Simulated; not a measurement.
Results of a calculation; reference values are marked as such.
All-electron atom: No85+ in [Ne] 3s2 3p5.

Code: a radial shooting solver on a logarithmic mesh with Libxc functionals. Model: scalar-relativistic Kohn-Sham, PBE, spin-unpolarised, spherical densities, point nucleus.

Energy parts (Ry):
part                        energy
total                  -53568.1002
kinetic                 70807.4050
electron-nucleus      -128048.2575
Hartree                  4207.8611
exchange-correlation     -535.1088

Orbitals (lengths in bohr, moments of r in powers of bohr; <r^-3> diverges for s and p1/2; r(max) is where P^2 peaks; r(90%) holds 90 % of the orbital's charge):
| orbital | occ. | eigenvalue (Ry) | r(max) | <r^-3> | <r> | r(90%) |
|---|---|---|---|---|---|---|
| 1s | 2 | -11664.08 | 0.006595 | - | 0.01157 | 0.0217 |
| 2s | 2 | -2741.736 | 0.04058 | - | 0.04822 | 0.0757 |
| 2p | 6 | -2296.837 | 0.03593 | 76230 | 0.04643 | 0.0760 |
| 3s | 2 | -1079.352 | 0.1125 | - | 0.1194 | 0.175 |
| 3p | 5 | -953.0856 | 0.1166 | 22300 | 0.1236 | 0.184 |

The highest occupied level is 3p at -12967.4 eV. For comparison, the ionisation energy in NIST's Atomic Spectra Database is 12600 eV (theoretical). In exact Kohn-Sham theory the highest level is minus the ionisation energy, but local and semilocal functionals leave it too shallow, through self-interaction and a potential that decays too fast; potentials with the right tail come closer. Summed over all electrons, <r^2> = 0.1431 bohr^2, which gives a Langevin (diamagnetic) susceptibility term of -0.113 x 10^-6 cm^3/mol. The density falls to 0.001 e/bohr^3 at r = 0.41 bohr.

Beside tabulated values, note that spin-unpolarised runs miss the spin-polarisation part of the exchange energy of open shells, and scalar-relativistic runs lack spin-orbit coupling.

Timing: the run behind this took 0.06 s (wall time) on one thread (processor not recorded).
